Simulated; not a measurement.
Reactions of CH₄ClGeI (`[CH3][GeH]([Cl])[I]`).

Computed with an electronic-structure code on PBE0-D4/def2-TZVP structures; ΔE is electronic, products minus reactants. CCSD(T)/CBS is the MP2 limit (def2-TZVPP, def2-QZVPP) plus CCSD(T) − MP2 in def2-TZVPP, frozen cores. Double bonds are as drawn, so ΔE can hold a change between cis and trans. DFT in def2-TZVPP. def2 core potentials past Kr. For Ga, Ge, I, K, Te outer-core shells are correlated without core-valence functions, which leaves a few kJ/mol of doubt a bond. Scalar relativity is left out up to krypton. One conformer a species, not always the lowest.

```json
{"reaction": "`[CH3][GeH]([Cl])[I]` + `[F][K]` → `[CH3][GeH]([F])[Cl]` + `[K][I]`", "B2PLYP (kJ/mol)": "-100", "CCSD(T)/CBS(def2) (kJ/mol)": "-87"}
{"reaction": "`[CH3][GeH]([Cl])[I]` + `O[SiH](F)[TeH]` → `C[Te][SiH](O)F` + `[Cl][GeH2][I]`", "B2PLYP (kJ/mol)": "46", "CCSD(T)/CBS(def2) (kJ/mol)": "45"}
{"reaction": "`[CH3][GeH]([Cl])[I]` + `N/C=C/C=O` → `CN/C=C/C=O` + `[Cl][GeH2][I]`", "B2PLYP (kJ/mol)": "71", "CCSD(T)/CBS(def2) (kJ/mol)": "77"}
{"reaction": "`[CH3][GeH]([Cl])[I]` + `C[S][Ga]([Cl])[Cl]` → `C[S][GeH]([CH3])[Cl]` + `[Cl][Ga]([Cl])[I]`", "B2PLYP (kJ/mol)": "6", "CCSD(T)/CBS(def2) (kJ/mol)": "8"}
```

Largest T1 diagnostic: 0.016, for `N/C=C/C=O`.

Wall times of runs on species here: PBE0-D4/def2-TZVP vibrational analysis (11 runs), 3.5 s to 3.6 min each. They ran on 2 to 4 threads of various AMD EPYC, Arm Neoverse and Intel Xeon processors (where recorded), plus one NVIDIA H100 GPU for one of the runs. Some shared hosts and GPUs; development build.
